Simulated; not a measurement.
Results of a calculation; reference values are marked as such.
Species: Ge. Configuration: [Ar] 3d10 4s2 4p2. Code: a radial shooting solver on a logarithmic mesh with Libxc functionals. Model: Dirac Kohn-Sham, PBE, spin-unpolarised, spherical densities, finite nucleus; open shells are shared between the two j in proportion to 2j + 1; Fermi nuclear charge, rms radius 4.0742 fm.

Spin-orbit splittings of the eigenvalues, e(l+1/2) - e(l-1/2), with zeta = 2 splitting/(2l+1) and mean radii in bohr:

| shell | occ. | splitting (eV) | zeta (eV) | <r> j=l-1/2 | <r> j=l+1/2 |
|---|---|---|---|---|---|
| 2p | 6 | 31.87 | 21.25 | 0.1812 | 0.1848 |
| 3p | 6 | 4.276 | 2.851 | 0.6398 | 0.6505 |
| 3d | 10 | 0.5848 | 0.2339 | 0.7334 | 0.7388 |
| 4p | 2 | 0.1867 | 0.1245 | 2.860 | 2.919 |

The run behind this took 0.15 s on one thread (processor not recorded).
